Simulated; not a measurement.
A set of 12 reactions (ligand exchange), with CCSD(T)/CBS values in kJ/mol:

| reaction | ΔE |
| --- | --- |
| `C#[C][Ga]([Cl])[Cl]` + `CC(C)N` → `CC(C)[NH][Ga]([Cl])[Cl]` + `C#C` | -16.7 |
| `C[Te]C(C)=S` + `O[AsH2]` → `C[Te][AsH]O` + `CC=S` | -63.1 |
| `BO[C](=O)[GeH3]` + `[CH3][AlH][OH]` → `B[O][AlH][CH3]` + `O=[C](O)[GeH3]` | -33.1 |
| `B[SiH2]N=C` + HCl → `B[SiH2]Cl` + `C=N` | -61.5 |
| `Cl[SiH]1CCO1` + H₂S → `S[SiH]1CCO1` + HCl | 42.0 |
| `Cl[CH2][GeH3]` + `CSS` → `CS[S][GeH3]` + `CCl` | -67.7 |
| `C[SiH](Cl)OC=S` + HI → `C[SiH](Cl)I` + `OC=S` | 5.8 |
| `F[SiH2]Cl` + `CN[SiH2]F` → `CN([SiH2]F)[SiH2]Cl` + H–F | 69.5 |
| `O=[CH][GeH2][SeH]` + HCl → `O=[CH][GeH2][Cl]` + H₂Se | -9.7 |
| `BS[SiH2][SiH2][SiH3]` + `O[SiH3]` → `[SiH3]O[SiH2][SiH3]` + `BS[SiH3]` | -83.3 |
| `[CH3][Zr]([OH])([OH])[OH]` + `C[SeH]` → `C[Se][Zr]([OH])([OH])[OH]` + CH₄ | -145.3 |
| `B[Si](C)(F)Cl` + `O[SiH3]` → `B[Si](F)(Cl)O[SiH3]` + CH₄ | -131.0 |

Calculated with an electronic-structure code (gas phase, PBE0-D4/def2-TZVP geometries, no zero-point term in ΔE). CCSD(T)/CBS is the MP2 limit (def2-TZVPP, def2-QZVPP) plus CCSD(T) − MP2 in def2-TZVPP, frozen cores. This one scheme is used for every species. DFT in def2-TZVPP. def2 core potentials past Kr. For As, Ga, Ge, I, Se, Te, Zr outer-core shells are correlated without core-valence functions, which leaves a few kJ/mol of doubt a bond. Scalar relativity is left out up to krypton. One conformer a species, not always the lowest.

Task: Give the mean, mean absolute and largest difference (level minus CCSD(T)/CBS, kJ/mol) for: PBE-D4, r2SCAN-D4, PBE0-D4, ωB97X-V, ωB97M-V, B2PLYP, HF/def2-TZVPP, SCS-MP2/def2-TZVPP, CCSD/def2-TZVPP, CCSD(T)/def2-TZVPP, MP2/def2-QZVPP, HF/CBS(def2), MP2/CBS(def2), CCSD/CBS(def2). (Estimate.)

Result: Computed: 
```json
{"level": "PBE-D4", "mean": "2.0", "mean absolute": "6.4", "largest": "24.8"}
{"level": "r2SCAN-D4", "mean": "0.6", "mean absolute": "3.6", "largest": "9.2"}
{"level": "PBE0-D4", "mean": "0.3", "mean absolute": "4.9", "largest": "17.0"}
{"level": "ωB97X-V", "mean": "0.4", "mean absolute": "3.6", "largest": "7.8"}
{"level": "ωB97M-V", "mean": "0.1", "mean absolute": "3.8", "largest": "-8.3"}
{"level": "B2PLYP", "mean": "0.3", "mean absolute": "4.7", "largest": "14.5"}
{"level": "HF/def2-TZVPP", "mean": "-3.8", "mean absolute": "15.5", "largest": "-38.5"}
{"level": "SCS-MP2/def2-TZVPP", "mean": "-0.2", "mean absolute": "4.1", "largest": "-13.0"}
{"level": "CCSD/def2-TZVPP", "mean": "1.1", "mean absolute": "3.8", "largest": "11.3"}
{"level": "CCSD(T)/def2-TZVPP", "mean": "1.4", "mean absolute": "2.1", "largest": "9.5"}
{"level": "MP2/def2-QZVPP", "mean": "-1.1", "mean absolute": "3.0", "largest": "-8.2"}
{"level": "HF/CBS(def2)", "mean": "-3.9", "mean absolute": "16.1", "largest": "-41.6"}
{"level": "MP2/CBS(def2)", "mean": "-1.7", "mean absolute": "3.2", "largest": "-8.7"}
{"level": "CCSD/CBS(def2)", "mean": "-0.3", "mean absolute": "2.7", "largest": "-6.4"}
```

The largest T1 diagnostic in the set is 0.018, for `OC=S` (customary mark 0.02).

CCSD(T)/CBS is a level of theory with its own doubt, and the functionals carry their triple-zeta basis error, so these figures describe this set and don't rank the functionals.

Wall-clock times of runs on species here (2 to 15 atoms): PBE-D4/def2-TZVPP single point (44 runs), 0.2 to 8 s each on 2 to 4 threads, plus one NVIDIA H100 GPU for 3 of the runs; r2SCAN-D4/def2-TZVPP single point (44 runs), 0.45 to 12 s each on 2 to 4 threads, plus one NVIDIA H100 GPU for 3 of the runs; wB97X-V/def2-TZVPP single point (44 runs), 0.4 to 21 s each on 2 to 4 threads, plus one NVIDIA H100 GPU for 3 of the runs; wB97M-V/def2-TZVPP single point (44 runs), 0.55 to 24 s each on 2 to 4 threads, plus one NVIDIA H100 GPU for 3 of the runs; PBE0-D4/def2-TZVP relaxation (44 runs), 0.6 s to 3.4 min each on 2 to 4 threads, plus one NVIDIA H100 GPU for 3 of the runs; PBE0-D4/def2-TZVP vibrational analysis (37 runs), 1.2 s to 5.1 min each on 2 to 4 threads, plus one NVIDIA H100 GPU for 2 of the runs. They ran on various AMD EPYC, Arm Neoverse and Intel Xeon processors (where recorded). Some hosts and some GPUs were shared, and the program was a development build.
